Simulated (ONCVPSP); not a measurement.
**LDA (Perdew-Wang 92) ONCV dataset for lutetium (Lu), scalar-relativistic all-electron reference.**

ONCVPSP 4.0.1 input, shortened (lines: element, Z, core and valence counts, functional; n l f; lmax; l rc ep ncon nbas qcut; lloc lpopt rc5 dvloc0; l nproj debl; icmod fcfact rcfact), LDA (Perdew-Wang 92), scalar-relativistic:

```
  Lu 71.00   11    3  -001012      upf
    1    0    2.00
    2    0    2.00
    2    1    6.00
    3    0    2.00
    3    1    6.00
    3    2   10.00
    4    0    2.00
    4    1    6.00
    4    2   10.00
    5    0    2.00
    5    1    6.00
    4    3   14.00
    5    2    1.00
    6    0    1.00
    3
    0    2.95    0.00    4    9    2.30
    1    2.25    0.08    5    9    4.40
    2    2.95    0.00    4    8    4.90
    3    0.60    0.00    4    7   17.00
    4    4    0.45    3.00
    0    2    3.40
    1    3    3.50
    2    2    2.20
    3    2    0.40
    3    5.25    1.30
```

All-electron outer shells of the reference configuration (LDA (PZ), scalar-relativistic, ld1.x):

```json
{"shell": "5p", "level (eV)": "-38.60", "outermost node (bohr)": "0.61", "outermost maximum (bohr)": "1.19"}
{"shell": "4f", "level (eV)": "-16.62", "outermost node (bohr)": "–", "outermost maximum (bohr)": "0.47"}
{"shell": "6s", "level (eV)": "-10.49", "outermost node (bohr)": "1.41", "outermost maximum (bohr)": "2.89"}
{"shell": "5d", "level (eV)": "-8.15", "outermost node (bohr)": "0.68", "outermost maximum (bohr)": "1.80"}
```

Q: Does the generator finish with these settings?

A: No. ONCVPSP 4.0.1 stopped with "optimize: ERROR ps0norm > uunorm, code will stop": the continuity conditions at rc already need more norm inside rc than the all-electron wave has, so norm conservation cannot be met. It happened in the p channel.

Timing: the ONCVPSP run behind this lasted 1.6 s of wall time on one thread (processor not recorded).
